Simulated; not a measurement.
# A geometry optimisation of CHBr2F with r2SCAN-D4/def2-SVP

The starting geometry of this gas-phase triplet was optimised with GFN2-xTB as a singlet; its bonds are those of `FC(Br)Br`.

```xyz
5

C     0.3530   -0.4974    0.3683
Br   -0.4916    0.7103    1.6423
Br    1.9922    0.2734   -0.3477
F     0.6360   -1.6479    0.9758
H    -0.3417   -0.6777   -0.4583
```

Q: Predict what it relaxes into with r2SCAN-D4/def2-SVP.

A: A bond breaks, giving a structure given below by its coordinates. Contacts that open: C1–Br2 (1.95 → 3.45 Å).

The energy falls by 2.30 eV over 21 steps:

```json
{"step": "1", "E − E(last) (eV)": "2.304"}
{"step": "3", "E − E(last) (eV)": "1.105"}
{"step": "5", "E − E(last) (eV)": "0.939"}
{"step": "8", "E − E(last) (eV)": "0.216"}
{"step": "10", "E − E(last) (eV)": "0.071"}
{"step": "12", "E − E(last) (eV)": "0.049"}
{"step": "14", "E − E(last) (eV)": "0.013"}
{"step": "17", "E − E(last) (eV)": "0.001"}
{"step": "19", "E − E(last) (eV)": "0.000"}
{"step": "21", "E − E(last) (eV)": "0.000"}
```

Final geometry (Å):

```
atom    x (Å)    y (Å)    z (Å)
   C   0.5068  -1.1588   0.4407
  Br  -0.4858   2.0509   1.2038
  Br   1.7966   0.2386   0.5280
   F   0.8560  -2.1705  -0.3267
   H  -0.5259  -0.7995   0.3346
```

No frequencies were run, so the end isn't proven a minimum. Open shells are spin-unrestricted. The triplet needn't be the ground state. Run with an electronic-structure code, 76 s on 2 threads of Intel(R) Xeon(R) 6975P-C (Granite Rapids), with other jobs on the host.
